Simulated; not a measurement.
Results of a calculation; reference values are marked as such.
All-electron atom: the bohrium ion Bh7+ in [Rn] 5f14 (the NIST ground configuration).

Level of theory: Dirac Kohn-Sham, LDA (Slater exchange, Perdew-Wang correlation), spin-unpolarised, spherical densities, finite nucleus; Fermi nuclear charge, rms radius 5.97 fm (estimated from 0.836 A^(1/3) + 0.57 fm) (a radial shooting solver on a logarithmic mesh with Libxc functionals).

Energy parts (eV):
total: -1136415.95
kinetic: 1545552.80
electron-nucleus: -3068261.51
Hartree: 403097.82
exchange-correlation: -16805.06

Orbitals (lengths in bohr, moments of r in powers of bohr):
| orbital | occ. | eigenvalue (eV) | <1/r> | <r^2> |
|---|---|---|---|---|
| 1s1/2 | 2 | -169215.4 | 166.0 | 0.0001654 |
| 2s1/2 | 2 | -33699.08 | 43.75 | 0.002369 |
| 2p1/2 | 2 | -32768.65 | 44.09 | 0.001556 |
| 2p3/2 | 4 | -24387.18 | 27.21 | 0.002705 |
| 3s1/2 | 2 | -8968.179 | 15.52 | 0.01553 |
| 3p1/2 | 2 | -8519.072 | 15.51 | 0.01365 |
| 3p3/2 | 4 | -6514.155 | 11.02 | 0.01962 |
| 3d3/2 | 4 | -5806.079 | 10.92 | 0.01444 |
| 3d5/2 | 6 | -5443.833 | 10.19 | 0.01597 |
| 4s1/2 | 2 | -2549.514 | 6.635 | 0.07014 |
| 4p1/2 | 2 | -2333.536 | 6.549 | 0.06840 |
| 4p3/2 | 4 | -1772.841 | 5.011 | 0.09307 |
| 4d3/2 | 4 | -1433.692 | 4.844 | 0.08913 |
| 4d5/2 | 6 | -1338.850 | 4.583 | 0.09633 |
| 4f5/2 | 6 | -892.0486 | 4.362 | 0.08409 |
| 4f7/2 | 8 | -864.6990 | 4.265 | 0.08730 |
| 5s1/2 | 2 | -690.7688 | 3.054 | 0.2765 |
| 5p1/2 | 2 | -596.8897 | 2.948 | 0.2896 |
| 5p3/2 | 4 | -441.7857 | 2.349 | 0.3933 |
| 5d3/2 | 4 | -304.5627 | 2.138 | 0.4560 |
| 5d5/2 | 6 | -282.0909 | 2.029 | 0.4953 |
| 6s1/2 | 2 | -182.7611 | 1.323 | 1.209 |
| 6p1/2 | 2 | -151.0625 | 1.216 | 1.400 |
| 5f5/2 | 6 | -124.4573 | 1.612 | 0.7667 |
| 6p3/2 | 4 | -120.9226 | 0.9829 | 1.953 |
| 5f7/2 | 8 | -120.2763 | 1.570 | 0.8045 |

The highest occupied level is 5f7/2 at -120.28 eV. For comparison, the ionisation energy in NIST's Atomic Spectra Database is 134 eV (theoretical). In exact Kohn-Sham theory the highest level is minus the ionisation energy, but local and semilocal functionals leave it too shallow, through self-interaction and a potential that decays too fast; potentials with the right tail come closer. Summed over all electrons, <r^2> = 34.66 bohr^2, which gives a Langevin (diamagnetic) susceptibility term of -27.5 x 10^-6 cm^3/mol.

Cost: the calculation behind this took 0.25 s of wall time on one thread (processor not recorded).
